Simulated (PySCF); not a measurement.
C4H6OSe. Atoms are numbered in the order given.

```xyz
12

C      0.7300    -2.3941    -0.0628
C     -0.2473    -1.5121     0.1000
C     -1.4701    -1.3494     0.9629
O     -1.7726    -0.1091     0.3118
C     -0.6142    -0.1829    -0.4997
Se     0.7591     1.1850    -0.1637
H      1.5277    -2.2184    -0.7891
H      0.7673    -3.3141     0.5261
H     -2.2673    -2.1001     0.8214
H     -1.2774    -1.2241     2.0436
H     -0.8506    -0.1533    -1.5756
H      0.0826     2.2243    -0.9565
```
Charge 0, spin multiplicity 1.

Coordinates come from a PBE0-D3(BJ)/def2-SVP optimisation. The structure was generated by enumeration; whether it is a known compound was not checked. One conformer was computed; it need not be the lowest.

All values below come from PySCF with PBE/def2-TZVP.

Atomic charges (e):

```tsv
atom	IAO	meta-Löwdin	Mulliken	Löwdin
C1	-0.34	-0.28	-0.22	-0.18
C2	0.00	0.00	-0.12	-0.22
C3	-0.07	-0.02	0.01	-0.25
O4	-0.39	-0.37	-0.25	0.20
C5	-0.03	0.01	0.07	-0.47
Se6	-0.02	-0.05	-0.16	0.22
H7	0.17	0.14	0.13	0.14
H8	0.16	0.13	0.12	0.13
H9	0.15	0.12	0.10	0.13
H10	0.15	0.12	0.10	0.13
H11	0.16	0.13	0.12	0.14
H12	0.05	0.06	0.10	0.04
```

Computed Mayer and Wiberg (Löwdin basis) orders of the bonds:
| bond | Mayer | Wiberg |
|---|---|---|
| C1–C2 | 1.82 | 2.09 |
| C2–C3 | 1.08 | 1.15 |
| C3–O4 | 1.04 | 1.40 |
| C2–C5 | 1.08 | 1.14 |
| O4–C5 | 1.10 | 1.46 |
| C5–Se6 | 1.01 | 1.42 |
| C1–H7 | 0.94 | 0.88 |
| C1–H8 | 0.94 | 0.88 |
| C3–H9 | 0.92 | 0.88 |
| C3–H10 | 0.92 | 0.87 |
| C5–H11 | 0.92 | 0.84 |
| Se6–H12 | 0.96 | 1.03 |
